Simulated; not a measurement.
Values are calculated unless marked as measured or tabulated.
The hassium ion Hs2+, configuration [Rn] 5f14 6d(up 2, down 2) 7s(up 1, down 1) (spins set by hand, not the high-spin state). Code: a radial shooting solver on a logarithmic mesh with Libxc functionals. Model: scalar-relativistic Kohn-Sham, PBE, spin-polarised, spherical densities, point nucleus.

Normalised radial functions P(r) = r R(r), r in bohr:

```
   r/bohr * 6p, o 5f, + 6d (the largest magnitude, 1.24, reaches the edge; | marks zero, & curves that meet)
 0.000539                             &
0.0007364                             &
 0.000998                             &
 0.001363                             &
 0.001863                             &
 0.002524                             &
 0.003449                             &*
 0.004674                             &*
 0.006385                             & *
 0.008654                             & *
  0.01182                             &  *
  0.01615                             o+  *
  0.02189                             o+   *
   0.0299                             o + *
  0.04053                             |o*+
  0.05537                           * | o +
  0.07504                       *     |   +o
   0.1025                        *    | +      o
     0.14                           + |*            o
   0.1898                        +    |       *      o
   0.2593                         +   |     *  o
   0.3514                       *o    | +
   0.4801         o       *           |       +
   0.6507  o                         *|    +
   0.8889      o                +     |                *
    1.214             + o             |                      *
    1.646           +           o     |               *
    2.248               +           o |     *
    3.047                      +      o *
    4.163                          +  &
    5.642                            +&
    7.708                             &
```

6p: eigenvalue -68.173 eV, 4 radial nodes at r = 0.0478, 0.135, 0.304, 0.658 bohr, <r> = 1.28 bohr, 90 % of the charge inside 1.83 bohr. 5f: eigenvalue -64.415 eV, 1 radial node at r = 0.321 bohr, <r> = 0.800 bohr, 90 % of the charge inside 1.22 bohr. 6d: eigenvalue -24.305 eV, 3 radial nodes at r = 0.124, 0.320, 0.766 bohr, <r> = 1.86 bohr, 90 % of the charge inside 2.78 bohr.

The run behind this needed 0.52 s (wall time) on one thread (processor not recorded).
